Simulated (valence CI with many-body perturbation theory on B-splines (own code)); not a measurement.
# Og LXXXVIII: fill in the table

Calculated by valence CI with perturbative core correlation (CI+MBPT): three valence electrons over a frozen Dirac-Fock core [Ar] 3d10, radial functions for each j: 11 s, 11 p, 9 d, 7 f, 5 g, 2 h, 1 i, with the one-electron correlation potential Σ1 (screened to all orders), the two-electron term Σ2, the three-electron term Σ3, Breit, model QED; selected single and double excitations, second order for the rest (own B-spline code, finite nucleus).

The last digits are not significant, and no measured levels were compared; by estimate large intervals hold to a few tenths of a per cent, small ones and those within an open d or f shell to about a per cent. The list stops below the first excitations out of the core. The start configuration was taken from a lighter ion of the sequence.

| Level | E (eV) |
| --- | --- |
| (4s^2 4p1/2) J=1/2 | 0.0 |
| (4s 4p1/2^2) J=1/2 | 222.4 |
| (4s^2 4p3/2) J=3/2 | ? |
| (4s 4p1/2 4p3/2) J=3/2 [a] | 1524.0 |
| (4s 4p1/2 4p3/2) J=5/2 | 1541.4 |
| (4s 4p1/2 4p3/2) J=3/2 [b] | ? |
| (4s 4p1/2 4p3/2) J=1/2 | 1564.9 |
| (4s^2 4d3/2) J=3/2 | 1663.7 |
| (4p1/2^2 4p3/2) J=3/2 | ? |
| (4s 4p1/2 4d3/2) J=3/2 [a] | 1840.4 |
| (4s 4p1/2 4d3/2) J=5/2 | 1858.1 |
| (4s 4p1/2 4d3/2) J=1/2 | ? |
| (4s^2 4d5/2) J=5/2 | 1884.1 |
| (4s 4p1/2 4d3/2) J=3/2 [b] | 1888.1 |
| (4s 4p1/2 4d5/2) J=5/2 [a] | ? |
| (4s 4p1/2 4d5/2) J=7/2 | 2093.9 |
| (4p1/2^2 4d3/2) J=3/2 | 2095.0 |
| (4s 4p1/2 4d5/2) J=5/2 [b] | 2104.5 |
| (4s 4p1/2 4d5/2) J=3/2 | ? |
| (4s^2 4f5/2) J=5/2 | 2212.3 |

Levels are named by their leading jj configuration (3d3/2^4 stands for four electrons in 3d with j = 3/2), which in mixed levels can hold well under half, so a name can repeat and another be missing. Letters in brackets count levels of one name in rising energy.

(1) The levels stand in rising order. What does the calculation give for the missing energies?

## Answers

(1) (4s^2 4p3/2) J=3/2 1330.5; (4s 4p1/2 4p3/2) J=3/2 [b] 1561.8; (4p1/2^2 4p3/2) J=3/2 1784.1; (4s 4p1/2 4d3/2) J=1/2 1882.9; (4s 4p1/2 4d5/2) J=5/2 [a] 2079.1; (4s 4p1/2 4d5/2) J=3/2 2107.0.

Cost: the run behind this took 1.8 min (wall time) on one thread of Arm Neoverse V2. The host was shared with other jobs.
